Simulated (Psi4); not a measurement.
C5H15BN3, charge -1, singlet, geometry from GFN2-xTB (a state made from the parent by changing its charge) (a gas-phase anion, which may not be bound at this level), with bond 18-6 at 1.3 times its length; TPSS/STO-3G in Psi4.

The Psi4 input:
```
memory 2 GB

molecule {
-1 1
C     0.82234992   -1.85907293   -1.83249116
N    -0.21496222   -1.14750505   -1.18903450
B    -0.13302068   -0.22164444   -0.21059546
N    -1.36468441    0.51178339    0.19941677
C    -1.56335269    0.98483549    1.53170800
C    -2.58995172    0.23291338   -0.48128805
N     1.07970432    0.28556758    0.58545128
C     2.18278150   -0.58241049    0.84729881
C     1.49673169    1.63431705    0.36712916
H     1.03584478   -2.83906792   -1.34910707
H     0.52474368   -2.09989070   -2.87564024
H     1.80908313   -1.34171669   -1.91275670
H    -2.20838032    0.30787278    2.13306412
H    -2.05584836    1.97711490    1.54161557
H    -0.59950197    1.06571669    2.02799652
H    -3.16287702    1.15890243   -0.67827315
H    -3.25505786   -0.44315568    0.09234644
H    -2.25362690   -0.39872500   -1.69944320
H     2.98561914   -0.53444333    0.08091698
H     2.66063814   -0.32741726    1.81588458
H     1.82782067   -1.60938767    0.89936632
H     0.62523077    2.24518958    0.14187961
H     1.99984568    2.04879542    1.26374127
H     2.21742703    1.74025541   -0.47470176
}

set {
  basis sto-3g
  dft_radial_points 50
}

energy('tpss')
print_variables()
```

**Question.** Predict the main parts of the log of this Psi4 run.

**Answer.** 
```
   => Loading Basis Set <=

    Name: STO-3G
    Role: ORBITAL
    Keyword: BASIS

         ---------------------------------------------------------
                                   SCF
               by Justin Turney, Rob Parrish, Andy Simmonett
                          and Daniel G. A. Smith
                              RKS Reference
         ---------------------------------------------------------

  ==> Geometry <==

    Molecular point group: c1
    Full point group: C1

    Geometry (in Angstrom), charge = -1, multiplicity = 1:

       Center              X                  Y                   Z               Mass
    ------------   -----------------  -----------------  -----------------  -----------------
         C            0.838853476592    -1.847687223830    -1.818638422045    12.000000000000
         N           -0.198458663408    -1.136119343830    -1.175181762045    14.003074004430
         B           -0.116517123408    -0.210258733830    -0.196742722045    11.009305360000
         N           -1.348180853408     0.523169096170     0.213269507955    14.003074004430
         C           -1.546849133408     0.996221196170     1.545560737955    12.000000000000
         C           -2.573448163408     0.244299086170    -0.467435312045    12.000000000000
         N            1.096207876592     0.296953286170     0.599304017955    14.003074004430
         C            2.199285056592    -0.571024783830     0.861151547955    12.000000000000
         C            1.513235246592     1.645702756170     0.380981897955    12.000000000000
         H            1.052348336592    -2.827682213830    -1.335254332045     1.007825032230
         H            0.541247236592    -2.088504993830    -2.861787502045     1.007825032230
         H            1.825586686592    -1.330330983830    -1.898903962045     1.007825032230
         H           -2.191876763408     0.319258486170     2.146916857955     1.007825032230
         H           -2.039344803408     1.988500606170     1.555468307955     1.007825032230
         H           -0.582998413408     1.077102396170     2.041849257955     1.007825032230
         H           -3.146373463408     1.170288136170    -0.664420412045     1.007825032230
         H           -3.238554303408    -0.431769973830     0.106199177955     1.007825032230
         H           -2.237123343408    -0.387339293830    -1.685590462045     1.007825032230
[...]
   @DF-RKS iter   4:  -383.86753059318693   -1.70050e-02   1.39810e-03 DIIS/ADIIS
   @DF-RKS iter   5:  -383.87172774951705   -4.19716e-03   1.89072e-04 DIIS/ADIIS
   @DF-RKS iter   6:  -383.87181716554846   -8.94160e-05   6.48557e-05 DIIS
   @DF-RKS iter   7:  -383.87182703335117   -9.86780e-06   1.46868e-05 DIIS
   @DF-RKS iter   8:  -383.87182764197786   -6.08627e-07   3.59145e-06 DIIS
   @DF-RKS iter   9:  -383.87182767216791   -3.01901e-08   6.71256e-07 DIIS
  Energy and wave function converged.

  ==> Post-Iterations <==

   Electrons on quadrature grid:
      Ntotal   =   71.9999247996 ; deviation = -7.520e-05

    Orbital Energies [Eh]
    ---------------------

    Doubly Occupied:

[...]
    Virtual:

[...]
    Final Occupation by Irrep:
              A
    DOCC [    36 ]
    NA   [    36 ]
    NB   [    36 ]

  @DF-RKS Final Energy:  -383.87182767216791

   => Energetics <=

    Nuclear Repulsion Energy =            473.2864134149349411
    One-Electron Energy =               -1474.0899181041488646
    Two-Electron Energy =                 675.1686825698702705
    DFT Exchange-Correlation Energy =     -58.2370055528242290
    Empirical Dispersion Energy =           0.0000000000000000
    VV10 Nonlocal Energy =                  0.0000000000000000
    Total Energy =                       -383.8718276721679104

Computation Completed

Properties will be evaluated at   0.000000,   0.000000,   0.000000 [a0]

Properties computed using the SCF density matrix

 Multipole Moments:

 ------------------------------------------------------------------------------------
     Multipole            Electronic (a.u.)      Nuclear  (a.u.)        Total (a.u.)
 ------------------------------------------------------------------------------------

 L = 1.  Multiply by 2.5417464519 to convert [e a0] to [Debye]
 Dipole X            :         -1.9117398            2.3609591            0.4492193
 Dipole Y            :         -0.5396326            1.2521747            0.7125421
 Dipole Z            :         -0.4613588            1.3274037            0.8660449
 Magnitude           :                                                    1.2081176

 ------------------------------------------------------------------------------------

  Variable Map:
  ----------------------------------------------------------------------------
[...]
  Array Variable Map:
  ----------------------------------------------------------------------------
[...]
[...]
```
